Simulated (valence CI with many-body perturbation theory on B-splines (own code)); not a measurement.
Rf XCIX: electric-dipole lines

Method: relativistic CI+MBPT: four valence electrons over a frozen Dirac-Fock core [He], radial functions for each j: 11 s, 11 p, 9 d, 7 f, 5 g, 2 h, 1 i, with the one-electron correlation potential Σ1, the two-electron term Σ2, the three-electron term Σ3, Breit, model QED; selected CI, second order for the rest (own B-spline code, finite nucleus).

The last digits are not significant, and no measured levels were compared; by estimate large intervals hold to a few tenths of a per cent, small ones and those within an open d or f shell to about a per cent.

Lines 1 to 50 of 289 in falling wavelength, among levels below 33673 eV, chosen from the strongest by gf and those to the six lowest levels. Wavelengths and rates use the calculated energies. Electric multipoles are in the length gauge, E1 and E2 with the static RPA response of the core. Weak lines are less certain than strong ones. Lines between different terms over intervals too small for the method are left out, as are lines whose strength nearly cancels. The highest levels of a list are the least certain.

Levels are named by their leading jj configuration (3d3/2^4 stands for four electrons in 3d with j = 3/2), which in mixed levels can hold well under half, so a name can repeat and another be missing. Letters in brackets count levels of one name in rising energy.

```tsv
λ vac (nm)	Upper	Lower	A (s⁻¹)	log gf	Branch %
22.34	(2s^2 2p1/2 4p1/2) J=1	(2s^2 2p1/2 4s) J=1	1.45e+09	-1.49	0.0
21.47	(2s 2p1/2^2 4p1/2) J=1	(2s 2p1/2^2 4s) J=1	1.26e+09	-1.58	0.0
14.68	(2s^2 2p1/2 4p1/2) J=0	(2s^2 2p1/2 4s) J=1	7.85e+09	-1.60	0.0
11.90	(2s 2p1/2 2p3/2 3p1/2) J=3	(2s 2p1/2 2p3/2 3s) J=2 [b]	1.97e+09	-1.53	0.0
10.13	(2s 2p1/2 2p3/2 3p1/2) J=2 [c]	(2s 2p1/2 2p3/2 3s) J=2 [c]	2.66e+09	-1.69	0.0
9.805	(2p1/2^2 2p3/2 3p1/2) J=2	(2p1/2^2 2p3/2 3s) J=1	3.73e+09	-1.57	0.0
9.058	(2p1/2^2 2p3/2 3p1/2) J=1	(2p1/2^2 2p3/2 3s) J=2	5.66e+09	-1.68	0.0
8.756	(2p1/2^2 2p3/2 3p1/2) J=2	(2p1/2^2 2p3/2 3s) J=2	5.44e+09	-1.50	0.0
8.726	(2s 2p1/2 2p3/2 3p1/2) J=2 [c]	(2s 2p1/2 2p3/2 3s) J=1 [b]	4.32e+09	-1.61	0.0
8.650	(2s^2 2p1/2 3p1/2) J=1	(2s^2 2p1/2 3s) J=1	7.01e+09	-1.63	0.0
8.074	(2s 2p1/2 2p3/2 3p1/2) J=3	(2s 2p1/2 2p3/2 3s) J=3	6.08e+09	-1.38	0.0
7.943	(2s 2p1/2 2p3/2 3p1/2) J=1 [a]	(2s 2p1/2 2p3/2 3s) J=2 [a]	1.13e+10	-1.50	0.0
7.568	(2s 2p1/2^2 3p1/2) J=1	(2s 2p1/2^2 3s) J=1	1.14e+10	-1.53	0.0
7.481	(2s 2p1/2 2p3/2 3p1/2) J=2 [a]	(2s 2p1/2 2p3/2 3s) J=2 [a]	7.43e+09	-1.51	0.0
7.381	(2s^2 2p3/2 3p1/2) J=2	(2s^2 2p3/2 3s) J=1	8.76e+09	-1.45	0.0
6.765	(2s^2 2p3/2 3p1/2) J=2	(2s^2 2p3/2 3s) J=2	1.13e+10	-1.41	0.0
6.718	(2s^2 2p3/2 3p1/2) J=1	(2s^2 2p3/2 3s) J=2	1.91e+10	-1.41	0.0
5.504	(2s 2p1/2 2p3/2 3p1/2) J=1 [c]	(2s 2p1/2 2p3/2 3s) J=2 [c]	2.32e+10	-1.50	0.0
5.108	(2s^2 2p1/2 3p1/2) J=0	(2s^2 2p1/2 3s) J=1	5.87e+10	-1.64	0.1
5.053	(2s 2p1/2 2p3/2 3p1/2) J=2 [b]	(2s 2p1/2 2p3/2 3s) J=3	3.52e+10	-1.17	0.0
3.439	(2s 2p1/2 2p3/2 3p1/2) J=3	(2s^2 2p3/2 3p1/2) J=2	1.48e+10	-1.74	0.0
3.036	(2s 2p1/2 2p3/2^2) J=2 [a]	(2s^2 2p3/2^2) J=2	5.57e+09	-2.42	0.0
2.754	(2s 2p1/2 2p3/2^2) J=3	(2s^2 2p3/2^2) J=2	2.47e+10	-1.71	0.0
2.502	(2s 2p1/2^2 3d5/2) J=3	(2s^2 2p1/2 3d5/2) J=2	8.53e+10	-1.25	0.0
2.386	(2s 2p1/2^2 3d5/2) J=2	(2s^2 2p1/2 3d5/2) J=3	5.77e+10	-1.61	0.0
2.370	(2s 2p1/2^2 2p3/2) J=2	(2s^2 2p1/2 2p3/2) J=2	3.41e+10	-1.84	40.0
2.315	(2s 2p1/2^2 2p3/2) J=2	(2s^2 2p1/2 2p3/2) J=1	3.80e+10	-1.82	44.6
2.094	(2s 2p1/2^2 3d5/2) J=3	(2s 2p1/2^2 3p3/2) J=2	7.61e+11	-0.46	0.0
2.067	(2s 2p1/2^2 3d5/2) J=2	(2s 2p1/2^2 3p3/2) J=1	8.12e+11	-0.58	0.0
2.066	(2s^2 2p1/2 3d5/2) J=2	(2s^2 2p1/2 3p3/2) J=1	8.48e+11	-0.57	0.0
2.060	(2s^2 2p1/2 3d5/2) J=3	(2s^2 2p1/2 3p3/2) J=2	8.87e+11	-0.40	0.0
2.057	(2s^2 2p1/2 3d5/2) J=2	(2s^2 2p1/2 3p3/2) J=2	1.13e+11	-1.45	0.0
2.016	(2s 2p1/2^2 3d5/2) J=2	(2s 2p1/2^2 3p3/2) J=2	1.05e+11	-1.50	0.0
2.011	(2s 2p1/2 2p3/2^2) J=2 [b]	(2s^2 2p3/2^2) J=2	4.31e+10	-1.88	0.0
2.011	(2s 2p1/2 2p3/2^2) J=1 [a]	(2s^2 2p3/2^2) J=2	6.00e+10	-1.96	0.0
1.986	(2s 2p1/2 2p3/2^2) J=1 [b]	(2s^2 2p3/2^2) J=2	1.71e+09	-3.52	0.0
1.934	(2p1/2 2p3/2^3) J=2	(2s 2p3/2^3) J=2	6.80e+10	-1.72	0.0
1.934	(2p1/2^2 2p3/2 3s) J=1	(2s 2p1/2 2p3/2 3s) J=2 [b]	1.23e+11	-1.69	0.0
1.869	(2p1/2^2 2p3/2 3p1/2) J=2	(2s 2p1/2 2p3/2 3p1/2) J=3	1.78e+11	-1.33	0.0
1.853	(2s 2p1/2^2 2p3/2) J=1	(2s^2 2p1/2 2p3/2) J=2	1.21e+11	-1.73	0.0
1.836	(2p1/2^2 2p3/2 3s) J=2	(2s 2p1/2 2p3/2 3s) J=3	1.32e+11	-1.48	0.0
1.819	(2s 2p1/2^2 2p3/2) J=1	(2s^2 2p1/2 2p3/2) J=1	2.54e+10	-2.42	0.0
1.691	(2p1/2^2 2p3/2^2) J=2	(2s 2p1/2 2p3/2^2) J=3	2.15e+11	-1.34	0.0
0.5447	(2s^2 2p1/2 3d3/2) J=1	(2s^2 2p1/2 3p1/2) J=0	2.42e+13	-0.49	0.2
0.5325	(2s 2p1/2^2 3d3/2) J=1	(2s 2p1/2^2 3p1/2) J=0	2.67e+13	-0.47	2.5
0.5311	(2s 2p1/2^2 3d3/2) J=1	(2s 2p1/2^2 3p1/2) J=1	1.36e+13	-0.76	1.3
0.5307	(2s 2p1/2^2 3p3/2) J=1	(2s 2p1/2^2 3s) J=0	3.70e+13	-0.33	2.5
0.5305	(2s 2p1/2^2 3d3/2) J=2	(2s 2p1/2^2 3p1/2) J=1	3.99e+13	-0.08	3.3
0.5282	(2s^2 2p1/2 3d3/2) J=2	(2s^2 2p1/2 3p1/2) J=1	4.03e+13	-0.07	3.6
0.5219	(2s^2 2p1/2 3d3/2) J=1	(2s^2 2p1/2 3p1/2) J=1	1.44e+13	-0.75	0.1
```

(1) How does gf follow from A for the line at 2.386 nm?

Results:

(1) gf = 1.4992 × (2J+1)_upper × A / σ², with σ = 4191813 cm⁻¹ and 2J+1 = 5: gf = 0.0246.

The run behind this took 2.7 min (wall time) on one thread of Arm Neoverse V1. The host was shared with other jobs.
